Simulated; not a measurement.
Results of a calculation; reference values are marked as such.
K+, configuration [Ar].

Code: a radial shooting solver on a logarithmic mesh with Libxc functionals. Model: scalar-relativistic Kohn-Sham, BP86, spin-polarised, spherical densities, finite nucleus; Fermi nuclear charge, rms radius 3.4349 fm.

Energy parts (Ry):
| part | energy |
|---|---|
| total | -1204.39960 |
| kinetic | 1211.63812 |
| electron-nucleus | -2857.67741 |
| Hartree | 508.69415 |
| exchange-correlation | -67.05446 |

Orbitals (lengths in bohr, moments of r in powers of bohr):
orbital  occ.  eigenvalue (Ry)      <r>
1s          2        -259.4585  0.08103
2s          2        -26.44622   0.3876
2p          6        -21.05799   0.3505
3s          2         -3.05236    1.267
3p          6         -1.83471    1.425

The highest occupied level is 3p at -24.962 eV. The electron density at the nucleus is 5216 e/bohr^3 (large components only).

The run behind this took 0.13 s on one thread (processor not recorded).
